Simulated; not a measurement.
`[SiH3][SiH]1CO1` + `[OH][GeH2][S]S` → `SS[SiH]1CO1` + `[OH][GeH2][SiH3]`  (redistribution)

Computed with an electronic-structure code on PBE0-D4/def2-TZVP structures; ΔE is electronic, products minus reactants. CBS: MP2 limit from def2 TZ/QZ plus the TZ coupled-cluster correction, frozen cores. DFT in def2-TZVPP. For Ge outer-core shells are correlated without core-valence functions, which leaves a few kJ/mol of doubt a bond. Scalar relativity is left out up to krypton. Each species was taken in one conformer, which may not be the lowest.

```csv
level,ΔE (kcal/mol)
r2SCANh-D4,-4.3
r2SCAN0-D4,-4.5
CCSD(T)/def2-SVP,-2.8
CCSD/def2-TZVPP,-4.4
```

Problem. What does CCSD(T)/CBS give? (Estimate.)

Solution. The program gave: -4.6 kcal/mol. The listed levels differ from it by 0.3, 0.1, 1.8, 0.2 kcal/mol.

Problem. What do rigid-rotor, harmonic-oscillator terms from PBE0-D4/def2-TZVP frequencies (298.15 K, 1 bar) make of the CCSD(T)/CBS value? (Estimate.)

Solution. The program gave: ΔZPE = -0.1 kcal/mol, ΔH = -4.7 kcal/mol, ΔS = -1 J/(mol·K), ΔG = -4.6 kcal/mol.

Largest T1 diagnostic among the species: 0.015.

Leaving LDA and LC-ωPBE aside and taking each functional with its dispersion term where it has one, the values, not all of them listed here, spread over 1.5 kcal/mol, from ωB97M-V to PBE-D4. At CCSD(T), def2-SVP lies +1.8 kcal/mol from the extrapolated value and def2-TZVPP +0.3 kcal/mol.

CCSD(T)/CBS has its own doubt, a few kJ/mol and more with outer-core shells, so smaller differences from it don't rank the levels.

Wall-clock times of runs on species here (8 to 10 atoms): PBE-D4/def2-TZVPP single point (4 runs), 1.7 to 3.6 s each; CCSD(T)/def2-SVP single point (4 runs), 2.7 to 4.3 s each; wB97M-V/def2-TZVPP single point (4 runs), 7 to 16 s each; PBE0-D4/def2-TZVP vibrational analysis (4 runs), 64 s to 2.9 min each. They ran on 2 to 4 threads of Arm Neoverse V1 (where recorded). Some hosts were shared with other jobs. The program was a development build.
